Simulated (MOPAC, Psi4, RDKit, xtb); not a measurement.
Two geometries of SMILES O=C(O)CC[SeH], relaxed at B3LYP-D3(BJ)/def2-SVP with one dihedral held; other torsions can differ between them too.

Structure A

```
12

O     -1.6209    -0.9548    -3.9224
C     -0.5834    -0.9659    -3.3112
O      0.3347     0.0164    -3.4173
C     -0.1915    -2.0404    -2.3148
C      1.1636    -1.8816    -1.6405
Se     2.7070    -2.1249    -2.8606
H     -0.0047     0.6499    -4.0726
H     -0.9943    -2.0445    -1.5551
H     -0.2731    -3.0059    -2.8386
H      1.2819    -0.8737    -1.2224
H      1.2795    -2.6015    -0.8204
H      2.8255    -3.5766    -2.6156
```

Structure B

```
12

O      1.3047    -0.0228    -3.6537
C      0.6660    -0.9440    -3.2134
O     -0.5191    -1.3296    -3.7305
C      1.0475    -1.7804    -2.0107
C      0.4861    -1.2044    -0.7071
Se    -1.5016    -1.2235    -0.6813
H     -0.7353    -0.7065    -4.4461
H      2.1458    -1.7805    -1.9499
H      0.6948    -2.8129    -2.1526
H      0.8294    -0.1695    -0.5705
H      0.8348    -1.8089     0.1402
H     -1.5738    -0.9081     0.7601
```

**Question.** Which is lower in energy at the level Psi4 1.11 with DF-MP2 (frozen core)/cc-pVTZ // B3LYP-D3(BJ)/def2-SVP, and by how much?

**Answer.** A is lower, by 0.36 kcal/mol (dihedral O1–C2–C4–C5: 180° in A, 90° in B).

E(B) − E(A) in kcal/mol at the other levels, on the same two geometries: PBE/def2-TZVP // B3LYP-D3(BJ)/def2-SVP (Psi4) 0.66; PBE-D3(BJ)/def2-TZVP // B3LYP-D3(BJ)/def2-SVP (Psi4) 0.61; HF/cc-pVTZ // B3LYP-D3(BJ)/def2-SVP (Psi4) 0.57; UFF // B3LYP-D3(BJ)/def2-SVP (RDKit) -3.00; PM3, restricted, heats of formation // B3LYP-D3(BJ)/def2-SVP (MOPAC) -0.77; AM1, restricted, heats of formation // B3LYP-D3(BJ)/def2-SVP (MOPAC) -0.17; GFN1-xTB // B3LYP-D3(BJ)/def2-SVP (xtb) 0.22.
